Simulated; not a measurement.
Species: In. Configuration: [Kr] 4d10 5s2 5p1. Calculated with a radial shooting solver on a logarithmic mesh with Libxc functionals: scalar-relativistic Kohn-Sham, LDA (Slater exchange, Perdew-Wang correlation), spin-polarised, spherical densities, finite nucleus; open shells are filled with parallel spins first (spin-orbit coupling, left out, can overturn this in heavy ions); Fermi nuclear charge, rms radius 4.6156 fm.

X-ray form factor f0, the Fourier transform of the density (f0(0) = 49):

sin(theta)/lambda (1/angstrom),f0 (electrons)
0.05,47.998
0.1,45.573
0.15,42.623
0.2,39.618
0.25,36.724
0.3,34.006
0.4,29.235
0.5,25.451
0.6,22.583
0.8,18.727
1,16.013
1.25,13.064
1.5,10.495
2,7.102

The run behind this took 0.24 s (wall time) on one thread (processor not recorded).
